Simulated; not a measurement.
`C[O][Mo](=[O])(=[O])[F]` and `[CH3][Mo](=[O])(=[O])[F]` differ in one atom or group.

PBE0-D4/def2-TZVP geometries, multiplicity 1. Each molecule was computed in one conformer, which needn't be the lowest.

Elements past krypton have def2 core potentials.

```
                                                                                  property  `C[O][Mo](=[O])(=[O])[F]`
                                                      HOMO–LUMO gap (PBE0/def2-TZVPP) / eV                       6.91
                                                        LUMO energy (PBE0/def2-TZVPP) / eV                      -2.40
                                                       LUMO energy (B3LYP/def2-TZVPP) / eV                      -2.65
                                                     HOMO–LUMO gap (B3LYP/def2-TZVPP) / eV                       6.41
ideal-gas entropy at 298 K and 1 bar (rigid rotor, harmonic PBE0-D4/def2-TZVP) / J/(mol·K)                        377
                                                       HOMO energy (B3LYP/def2-TZVPP) / eV                      -9.06
```

What does the change do to each property? (Estimate.)

Computed: 
```csv
property,`[CH3][Mo](=[O])(=[O])[F]`,shift
HOMO–LUMO gap (PBE0/def2-TZVPP) / eV,6.46,-0.45
LUMO energy (PBE0/def2-TZVPP) / eV,-2.95,-0.55
LUMO energy (B3LYP/def2-TZVPP) / eV,-3.21,-0.56
HOMO–LUMO gap (B3LYP/def2-TZVPP) / eV,5.96,-0.45
"ideal-gas entropy at 298 K and 1 bar (rigid rotor, harmonic PBE0-D4/def2-TZVP) / J/(mol·K)",341,-36
HOMO energy (B3LYP/def2-TZVPP) / eV,-9.17,-0.11
```

With PBE0 the HOMO falls by 0.10 eV and the LUMO falls by 0.55 eV, so the gap narrows by about 0.45 eV. PBE moves the HOMO by -0.18 eV and ωB97M-V by -0.03 eV. The zero-point energy changes by -17.1 kJ/mol with -3 modes. Modes under 60 cm⁻¹, often nearly free rotors, make the harmonic entropy too high.

B3LYP here is the variant with VWN-RPA as its local correlation; programs differ in this.

Wall times of runs on species here (8 to 9 atoms): PBE0-D4/def2-TZVPP single point (2 runs), 2.7 to 3.7 s each; B97M-V/def2-TZVPP single point (2 runs), 9.5 to 12 s each; wB97M-V/def2-TZVPP single point (2 runs), 9.5 to 15 s each; PBE0-D4/def2-TZVP relaxation (2 runs), 17 to 48 s each; PBE0-D4/def2-TZVP vibrational analysis (2 runs), 95 s to 2.7 min each. They ran on 4 threads of Arm Neoverse V1. The hosts were shared with other jobs. The program was a development build.
